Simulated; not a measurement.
Task: Coulomb parameter of the 4f shell of neutral praseodymium in the model configuration [Xe] 4f1.5 6s2 6p1.5, as a second difference U = [E(n + 0.25) + E(n - 0.25) - 2 E(n)] / (0.25)^2 with all orbitals relaxed. "Bare": the charge of the atom changes with n. "Screened": the 6p shell takes up the change at fixed total charge, which measures U(4f,4f) + U(6p,6p) - 2 U(4f,6p). Calculated with a radial shooting solver on a logarithmic mesh with Libxc functionals: scalar-relativistic Kohn-Sham, r2SCAN, spin-unpolarised, spherical densities, finite nucleus; meta-GGA in the generalised Kohn-Sham scheme; Fermi nuclear charge, rms radius 4.8919 fm. Estimate both.

Result: U(bare) = 14.635 eV, U(screened by 6p) = 8.955 eV, against the Slater integral F0(4f,4f) = 25.635 eV with frozen orbitals. The step up makes a negative ion, whose loosely bound charge lowers the bare value.

Time and hardware: 5 timed runs behind this took 0.12 to 0.14 s of wall time each (median 0.13 s), on one thread (processor not recorded).
